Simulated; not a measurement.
The numbers below are computed, except where a source is named.
All-electron atom: Ge XXIX in 1s1.5 2s2 2p0.5 (fractional occupations, a model configuration). Code: a radial shooting solver on a logarithmic mesh with Libxc functionals. Model: Dirac Kohn-Sham, PBE, spin-unpolarised, spherical densities, point nucleus; open shells fill j = l - 1/2 first.

Radial electron density D(r) = 4 pi r^2 rho(r):

```
   r/bohr * D(r) (the largest magnitude, 29.1, reaches the edge; | marks zero)
 0.001952 | *
 0.002165 | *
 0.002422 | *
 0.002688 |  *
 0.003006 |   *
 0.003336 |   *
 0.003731 |    *
  0.00414 |     *
  0.00463 |       *
 0.005138 |        *
 0.005747 |          *
 0.006377 |            *
 0.007132 |              *
 0.007914 |                *
 0.008852 |                   *
 0.009822 |                      *
  0.01099 |                          *
  0.01219 |                              *
  0.01363 |                                  *
  0.01513 |                                      *
  0.01692 |                                          *
  0.01878 |                                             *
    0.021 |                                                 *
   0.0233 |                                                   *
  0.02607 |                                                     *
  0.02892 |                                                      *
  0.03235 |                                                      *
   0.0359 |                                                    *
  0.04015 |                                                 *
  0.04455 |                                             *
  0.04983 |                                       *
  0.05529 |                                  *
  0.06185 |                            *
  0.06862 |                        *
  0.07676 |                    *
  0.08517 |                  *
  0.09526 |                  *
   0.1057 |                    *
   0.1182 |                      *
   0.1312 |                        *
   0.1467 |                          *
   0.1628 |                          *
   0.1821 |                         *
   0.2021 |                      *
    0.226 |                 *
   0.2508 |             *
   0.2805 |        *
   0.3113 |     *
   0.3482 |  *
   0.3863 |*
   0.4321 |*
   0.4794 *
   0.5363 *
    0.595 *
   0.6656 *
   0.7385 *
```

D(r) has 2 maxima, at r = 0.0294, 0.158 bohr, and minima at 0.0908 bohr, inside which lie 1.61 electrons.

Run time: the calculation behind this took 0.05 s (wall time) on one thread (processor not recorded).
